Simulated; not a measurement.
MnCl tetraethynylporphyrin (C28H12ClMnN4), relaxed as a quintet with UKS PBE-D4/def2-SVP, starting from the force-field geometry. Force threshold 0.03 eV/Å.

Single mean-field runs in def2-SVP are fitted with def2-universal-jkfit.

Start:

```xyz
46

C    -3.3485    4.1917   -2.9958
C    -2.6667    3.3804   -2.4287
C    -1.8922    2.4047   -1.6924
C    -2.5570    1.6537   -0.7198
C    -3.9137    1.7244   -0.3638
C    -4.1706    0.8125    0.6446
C    -2.9862    0.1155    0.9370
N    -1.9772    0.6458    0.0884
C    -2.7988   -0.8940    1.8663
C    -3.9551   -1.2747    2.6709
C    -4.9589   -1.5970    3.2791
C    -1.6217   -1.5605    2.1772
C    -1.4307   -2.5586    3.1323
C    -0.0981   -2.9858    3.0861
C     0.5790   -2.2235    2.1410
N    -0.3807   -1.3440    1.5457
C     1.9389   -2.3087    1.7641
C     2.7273   -3.2937    2.4901
C     3.3698   -4.1065    3.0771
C     2.5906   -1.5468    0.8197
C     3.9385   -1.6379    0.4671
C     4.2047   -0.6980   -0.5440
C     3.0241   -0.0603   -0.8322
N     2.0019   -0.5402   -0.0059
C     2.8398    0.9815   -1.7940
C     4.0115    1.3449   -2.5614
C     4.9738    1.6920   -3.1887
C     1.6493    1.6621   -2.0885
C     1.4727    2.6714   -3.0272
C     0.1266    3.0835   -3.0051
C    -0.5559    2.3098   -2.0271
N     0.4048    1.4264   -1.4540
H    -3.9206    4.9047   -3.5188
H    -4.6492    2.3874   -0.7777
H    -5.1456    0.6573    1.0959
H    -5.8256   -1.8647    3.8480
H    -2.2115   -2.9956    3.7898
H     0.3451   -3.7288    3.7392
H     3.9483   -4.8038    3.6348
H     4.6698   -2.2954    0.8840
H     5.1762   -0.5601   -1.0081
H     5.8254    1.9800   -3.7452
H     2.2280    3.0840   -3.6761
H    -0.2987    3.8321   -3.6369
Mn   -0.1000   -0.2700   -0.2576
Cl   -0.5828   -1.7974   -1.8293
```

Estimate the energy that the relaxation releases and the steps that it takes.

35.5 kcal/mol, in 7 steps; 65 s on 4 threads of AMD EPYC 7R13 on a shared host and a share (37 GiB) of an NVIDIA H100 80GB HBM3. No frequencies were taken in this run, so the end may be a saddle point.

Does the start keep its bonding and symmetry?

By distances, no bond broke or formed. The bond that changes most is N32–Mn45, from 2.14 to 2.04 Å (atoms count from 1). Point group C4v at the start, C4v at the end, both within 0.05 Å.

Predict the relaxed structure.


Cartesian coordinates in Å:
```
C -3.335 4.158 -3.000
C -2.661 3.334 -2.390
C -1.879 2.376 -1.679
C -2.518 1.596 -0.690
C -3.914 1.727 -0.357
C -4.167 0.814 0.634
C -2.924 0.135 0.896
N -1.920 0.629 0.089
C -2.783 -0.885 1.862
C -3.938 -1.272 2.605
C -4.932 -1.604 3.242
C -1.564 -1.543 2.133
C -1.421 -2.573 3.131
C -0.109 -2.968 3.103
C 0.538 -2.176 2.087
N -0.358 -1.301 1.509
C 1.906 -2.296 1.759
C 2.684 -3.264 2.462
C 3.353 -4.095 3.067
C 2.547 -1.513 0.775
C 3.947 -1.631 0.454
C 4.199 -0.719 -0.538
C 2.952 -0.053 -0.813
N 1.951 -0.538 0.002
C 2.809 0.963 -1.784
C 3.959 1.339 -2.539
C 4.948 1.665 -3.188
C 1.592 1.627 -2.048
C 1.454 2.673 -3.031
C 0.142 3.068 -3.001
C -0.509 2.261 -2.001
N 0.388 1.391 -1.417
H -3.930 4.881 -3.539
H -4.599 2.437 -0.832
H -5.107 0.606 1.156
H -5.809 -1.898 3.802
H -2.236 -2.935 3.767
H 0.396 -3.726 3.710
H 3.942 -4.829 3.599
H 4.635 -2.330 0.939
H 5.142 -0.501 -1.050
H 5.818 1.949 -3.763
H 2.273 3.046 -3.655
H -0.358 3.839 -3.596
Mn -0.048 -0.151 -0.151
Cl -0.555 -1.716 -1.720
```
Bond lengths: 28 × C–C 1.23 to 1.44 Å; 8 × C–N 1.38 Å; 4 × Mn–N 2.04 Å; 1 × Cl–Mn 2.27 Å; 12 × C–H 1.08 to 1.09 Å.
